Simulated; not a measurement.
Results at the PBE0-D4/def2-TZVP geometry: LUMO energy (PBE0/def2-TZVPP) -0.38 eV; size of the dipole moment (B3LYP/def2-TZVPP) 2.24 D; HOMO energy (PBE/def2-TZVPP) -6.73 eV.

Problem. Which molecule gave them?
A. `[NH2][Al]([Cl])[CH2][SiH3]`
B. `C[Si]1(F)CBO1`
C. `BNBN[SiH3]`
D. `BC(=C)O[SiH2]F`

Solution. B. The others give `BC(=C)O[SiH2]F`: -2.44, 1.70, -6.53; `BNBN[SiH3]`: -0.69, 1.25, -6.70; `[NH2][Al]([Cl])[CH2][SiH3]`: -0.26, 1.66, -6.31.

B3LYP here is the variant with VWN-RPA as its local correlation; programs differ in this.

Wall times of runs on species here: PBE0-D4/def2-TZVP relaxation (4 runs), 33 to 49 s each. They ran on 4 threads of Arm Neoverse V1 or Arm Neoverse V2. Shared hosts; development build.
